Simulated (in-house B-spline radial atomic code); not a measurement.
Configurations of neutral thorium, with energies counted from [Rn] 6d2 7s2. All numbers are computed (Dirac-Hartree-Fock, average of configuration; Fermi nucleus of rms radius 5.7848 fm) with an all-electron radial atomic-structure program (B-spline basis), not measured. Energies include first-order Breit, QED and recoil terms.

Occupations are held fixed; configurations that lie above the ionisation limit could autoionise.

| configuration | E - E(ref) (eV) | highest orbital | its <r> (bohr) |
| --- | --- | --- | --- |
| [Rn] 6d1 7s2 8s1 | 3.1914 | 8s1/2 | 10.71 |
| [Rn] 5g1 6d2 7s1 | 4.8657 | 5g7/2 | 27.49 |
| [Rn] 6d2 7s1 9f1 | 5.1477 | 9f7/2 | 68.63 |

Order these further configurations by energy, lowest first.
A. [Xe] 4f14 5d10 5f1 6s2 6p5 6d2 7s2
B. [Xe] 4f14 5d10 6s2 6p5 6d2 7s2 8s1
C. [Xe] 4f14 5d10 6s2 6p5 6d2 7s2 8f1
D. [Rn] 6d1 7s2 10p1

D (4.6757 eV), A (22.374 eV), B (26.148 eV), C (27.791 eV).

Time and hardware: 8 timed runs behind this needed 2 to 11 s of wall time each (median 6.2 s), on one thread (processor not recorded).
